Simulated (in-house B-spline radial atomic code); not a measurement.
RPA and G0W0 for Lr3+, [Rn] 5f14, as one setting changes: the share of exact exchange in the PBE hybrid start. A dash marks a level of low quasi-particle weight. Computed with a B-spline radial code for spherical atoms: all electrons, scalar-relativistic (spin-free one-electron X2C), finite nucleus, each spin shell either full or empty, empty states to l = 9 with an (l + 1/2)⁻⁴ tail; G0W0 by contour deformation at full frequency.

Without the two-electron picture change, the correlation of inner shells comes somewhat too large for so heavy an element.

```tsv
share of exact exchange in the PBE hybrid start	mean-field level (eV)	G0W0 level (eV)	RPA correlation (Eh)
0	-37.30	5f -45.78	-9.8508
0.1	-38.32	5f -45.78	-9.7854
0.2	-39.36	5f -45.76	-9.7219
0.3	-40.40	5f -45.72	-9.66
0.4	-41.45	5f -45.68	-9.5997
0.5	-42.50	5f -45.63	-9.5409
0.6	-43.57	5f -45.56	-9.4835
0.7	?	?	?
0.8	-45.71	5f -45.42	-9.3725
0.9	?	?	?
1	-47.89	5f -45.25	-9.2662
```

Q: What belongs in the row for 0.9?

A: mean-field level (eV): -46.80; G0W0 level (eV): 5f -45.34; RPA correlation (Eh): -9.3188.

Q: What belongs in the row for 0.7?

A: mean-field level (eV): -44.64; G0W0 level (eV): 5f -45.49; RPA correlation (Eh): -9.4274.

Q: At what share of exact exchange does G0W0 leave the highest level unchanged?

A: Near 0.77, where the shift changes sign (-0.857 eV at 0.7, +0.297 eV at 0.8).

Timing: 7 timed runs behind this took 11 to 12 s of wall time each (median 11 s), on one thread (processor not recorded).
